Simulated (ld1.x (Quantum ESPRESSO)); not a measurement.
# Hf (Z = 72): TM pseudisation with PBE, scalar-relativistic reference atom.

```json
{
 "Element": "hafnium (Hf)",
 "Generator": "ld1.x (Quantum ESPRESSO) 7.5",
 "Type": "norm-conserving Troullier–Martins (Kleinman–Bylander form)",
 "Functional": "PBE",
 "Relativity": "scalar-relativistic",
 "Frozen core": "[Kr] 4d10",
 "Valence charge": "26",
 "Reference configuration": "4f14 5s2 5p6 5d2 6s2 6p0",
 "Partial waves": "5s (bound): rc 1.05 bohr; 5p (bound): rc 0.50 bohr; 5d (bound): rc 2.15 bohr; 4f (bound): rc 0.50 bohr",
 "Local potential": "all-electron potential smoothed inside 0.70 bohr (lloc = -1)",
 "Core correction": "Bessel-smoothed model core, default radius (core density twice the valence density)"
}
```

Occupied shells without a wave of their own: 6s. They enter only through the test configuration that unscreens the potential, and ld1.x also counts them in the model core charge.

All-electron outer shells of the reference configuration (PBE, scalar-relativistic, ld1.x):

```
shell  level (eV)  outermost node (bohr)  outermost maximum (bohr)
   4p     -379.08                   0.25                      0.46
   4d     -206.67                   0.23                      0.47
   5s      -67.02                   0.55                      1.01
   5p      -35.57                   0.60                      1.16
   4f      -16.83                      –                      0.45
   6s       -5.11                   1.37                      2.89
   5d       -2.69                   0.67                      1.69
   6p       -1.40                   1.66                      4.05
```

(1) Does the generator finish with these settings?

## Answers

(1) No. ld1.x (Quantum ESPRESSO) 7.5 stopped with "run_pseudo: Errors in PS-KS equation": the pseudo-atom solver did not find the valence states with the expected number of nodes, which is the usual sign of a ghost state. The 5p radius of 0.50 bohr lies inside the outermost node of the all-electron wave at 0.60 bohr. Before that it printed "Warning: n=2, l=1 expected 0 nodes, found 1".

Timing: the calculation behind this lasted 0.72 s of wall time on one thread (processor not recorded).
